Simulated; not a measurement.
Cd XIII, 36 electrons, occupied as [Ar] 3d10 4s1 4p6 4d1 (not the ground configuration).

Method: scalar-relativistic Kohn-Sham, PBE, spin-polarised, spherical densities, finite nucleus; open shells are filled with parallel spins first (spin-orbit coupling, left out, can overturn this in heavy ions); Fermi nuclear charge, rms radius 4.6087 fm; computed with a radial shooting solver on a logarithmic mesh with Libxc functionals.

Energy parts (hartree):
part                        energy
total                  -5544.53059
kinetic                 5771.57615
electron-nucleus      -13053.00719
Hartree                 1881.93097
exchange-correlation    -145.03052

Orbitals (lengths in bohr, moments of r in powers of bohr; <r^-3> diverges for s and p1/2; r(max) is where P^2 peaks):
orbital  occ.  eigenvalue (hartree)   r(max)  <r^-3>      <r^4>
1s up       1             -984.5944  0.01968       -  4.065e-06
1s down     1             -984.5807  0.01968       -  4.065e-06
2s up       1             -154.5851   0.1112       -  0.0007160
2s down     1             -154.5612   0.1112       -  0.0007160
2p up       3             -139.7313  0.08898    4069  0.0005138
2p down     3             -139.7106  0.08898    4069  0.0005137
3s up       1             -36.52734   0.3231       -    0.03234
3s down     1             -36.50556   0.3232       -    0.03225
3p up       3             -31.65344   0.3162   744.3    0.03422
3p down     3             -31.62992   0.3162   744.4    0.03410
3d up       5             -24.06432   0.2644   102.5    0.03141
3d down     5             -24.03635   0.2644   102.6    0.03123
4s up       1             -12.57141   0.7673       -     0.7826
4s down     0             -12.44033   0.7667       -     0.7873
4p up       3             -10.98254   0.8006   163.3     0.9765
4p down     3             -10.85365   0.8004   163.1     0.9866
4d up       1              -8.56279   0.8517   19.74      1.434
4d down     0              -8.44164   0.8525   19.62      1.463

The highest occupied level is 4d up at -233.01 eV. The configuration is held as typed, so some empty levels lie below it. The density falls to 0.001 e/bohr^3 at r = 2.03 bohr. The spin density at the nucleus is 357.4 e/bohr^3 (1s 1.4, 2s -0.3, 3s 0.1, 4s 356.2). Summed over all electrons, <r^2> = 9.281 bohr^2, which gives a Langevin (diamagnetic) susceptibility term of -7.35 x 10^-6 cm^3/mol.

Cost: the calculation behind this needed 0.24 s of wall time on one thread (processor not recorded).
